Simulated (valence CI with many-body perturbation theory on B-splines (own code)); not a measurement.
**Hyperfine factors and g values of Lv83+**

Computed by valence CI with perturbative core correlation (CI+MBPT): five valence electrons over a frozen Dirac-Fock core [Ar] 3d10, a basis of 11 s, 11 p, 10 d, 8 f, 5 g, 2 h functions for each j, with the one-electron correlation potential Σ1, the two-electron term Σ2, the three-electron term Σ3, Breit, model QED; selected CI, second order for the rest, scaled by the run's own slope (own B-spline code, finite nucleus).

No measured spectrum was set against this ion. As an estimate, large intervals hold to a few tenths of a per cent, small ones and those within an open d or f shell to about a per cent. Among the levels kept, up to 2300 cm⁻¹ of a level comes from second order outside the variational space, and about a tenth of that is noise between levels of different J, which matters for small intervals. The start configuration was taken from a lighter ion of the sequence.

A/g_I is the dipole constant over the nuclear g factor μ/I (μ in nuclear magnetons, uniformly magnetised nucleus), B/Q the quadrupole constant per barn. Both hold the static response of the core; the bare values leave it out. Large factors of s and p1/2 electrons are usually good to 5 to 10 %; those of open d and f shells near neutrality can be off by tens of per cent, and small factors of p3/2, d and f electrons come from cancelling terms and can be off by a factor of two or in sign, in half-filled shells by more. B is blank for J = 1/2, where it vanishes, and for nearly pure S terms. Energies count from the lowest level.

Levels are named by their leading jj configuration (3d3/2^4 stands for four electrons in 3d with j = 3/2), which in mixed levels can hold well under half, so a name can repeat and another be missing. Letters in brackets count levels of one name in rising energy.

```tsv
Level	E (eV)	g	A/g_I (MHz)	A/g_I bare	B/Q (MHz/b)	B/Q bare
(4s^2 4p1/2^2 4p3/2) J=3/2	0.0	1.322	338000	324000	834000	817000
(4s^2 4p1/2^2 4d3/2) J=3/2	315.4	0.781	185000	186000	163000	161000
(4s^2 4p1/2^2 4d5/2) J=5/2	532.2	1.187	63400	64000	123000	119000
(4s^2 4p1/2^2 4f5/2) J=5/2	865.1	0.842	34500	40700	26600	21200
(4s^2 4p1/2^2 4f7/2) J=7/2	935.6	1.130	20500	22500	20200	10400
(4s^2 4p1/2 4p3/2^2) J=3/2	1165.9	1.453	-2220000	-2180000	26900	26400
(4s^2 4p1/2 4p3/2^2) J=5/2	1174.7	1.183	2900000	2830000	3330	3350
(4s^2 4p1/2 4p3/2^2) J=1/2	1187.9	0.641	1.32e+07	1.29e+07		
(4s 4p1/2^2 4p3/2^2) J=5/2	1388.4	1.451	5790000	5650000	76500	74900
(4s 4p1/2^2 4p3/2^2) J=1/2	1417.0	1.990	2.71e+07	2.65e+07		
(4s 4p1/2^2 4p3/2^2) J=3/2	1418.4	1.177	-4900000	-4790000	-48800	-47900
(4s^2 4p1/2 4p3/2 4d3/2) J=5/2 [a]	1478.2	0.956	2190000	2140000	-69100	-67000
(4s^2 4p1/2 4p3/2 4d3/2) J=3/2 [a]	1480.4	0.881	2070000	2030000	-490000	-479000
(4s^2 4p1/2 4p3/2 4d3/2) J=1/2 [a]	1480.6	0.188	5760000	5640000		
(4s^2 4p1/2 4p3/2 4d3/2) J=7/2	1488.2	1.000	2100000	2050000	987000	967000
(4s^2 4p1/2 4p3/2 4d3/2) J=5/2 [b]	1516.5	1.130	-863000	-845000	905000	887000
(4s^2 4p1/2 4p3/2 4d3/2) J=3/2 [b]	1520.8	1.177	-121000	-121000	70000	67800
(4s^2 4p1/2 4p3/2 4d3/2) J=1/2 [b]	1522.3	1.663	4180000	4070000		
(4s^2 4p1/2 4p3/2 4d5/2) J=7/2 [a]	1680.1	1.301	-1280000	-1250000	897000	877000
(4s^2 4p1/2 4p3/2 4d5/2) J=9/2	1690.5	1.171	1610000	1570000	952000	931000
(4s^2 4p1/2 4p3/2 4d5/2) J=3/2 [a]	1694.0	1.313	-2500000	-2440000	-345000	-338000
(4s^2 4p1/2 4p3/2 4d5/2) J=5/2 [a]	1697.6	1.095	2550000	2500000	-604000	-591000
(4s 4p1/2^2 4p3/2 4d3/2) J=5/2 [a]	1700.2	1.228	4370000	4260000	292000	286000
(4s 4p1/2^2 4p3/2 4d3/2) J=3/2 [a]	1701.1	1.227	1820000	1770000	21000	19900
(4s 4p1/2^2 4p3/2 4d3/2) J=1/2 [a]	1702.0	2.242	1.42e+07	1.39e+07		
(4s 4p1/2^2 4p3/2 4d3/2) J=7/2	1710.8	1.201	4210000	4100000	979000	959000
(4s^2 4p1/2 4p3/2 4d5/2) J=5/2 [b]	1713.3	1.296	-1510000	-1480000	-39100	-38500
(4s^2 4p1/2 4p3/2 4d5/2) J=7/2 [b]	1717.3	1.134	2000000	1950000	-92900	-91300
(4s^2 4p1/2 4p3/2 4d5/2) J=3/2 [b]	1722.3	0.935	4250000	4160000	85200	83300
(4s^2 4p1/2 4p3/2 4d5/2) J=1/2	1723.9	1.218	-4380000	-4270000		
(4s 4p1/2^2 4p3/2 4d3/2) J=3/2 [b]	1727.7	1.005	2350000	2300000	-445000	-435000
(4s 4p1/2^2 4p3/2 4d3/2) J=5/2 [b]	1734.7	0.926	-2180000	-2130000	566000	556000
(4s 4p1/2^2 4p3/2 4d3/2) J=1/2 [b]	1736.7	0.539	4810000	4710000		
(4s^2 4p1/2 4d3/2^2) J=5/2	1800.6	0.756	2670000	2620000	37100	36300
(4s^2 4p1/2 4d3/2^2) J=1/2	1836.0	0.639	1.31e+07	1.28e+07		
(4s^2 4p1/2 4d3/2^2) J=3/2	1844.2	0.804	-2400000	-2340000	-16500	-16200
(4s 4p1/2^2 4p3/2 4d5/2) J=9/2	1898.9	1.322	3240000	3160000	955000	933000
(4s 4p1/2^2 4p3/2 4d5/2) J=5/2 [a]	1917.4	1.355	5290000	5170000	-488000	-478000
(4s 4p1/2^2 4p3/2 4d5/2) J=7/2 [a]	1925.9	1.252	1220000	1190000	538000	526000
(4s 4p1/2^2 4p3/2 4d5/2) J=3/2 [a]	1929.1	1.106	-3590000	-3500000	-481000	-470000
```

Timing: a run of the calculation behind this took 4 min (wall time) on one thread of Arm Neoverse V2. The host was shared, so the time is rough.
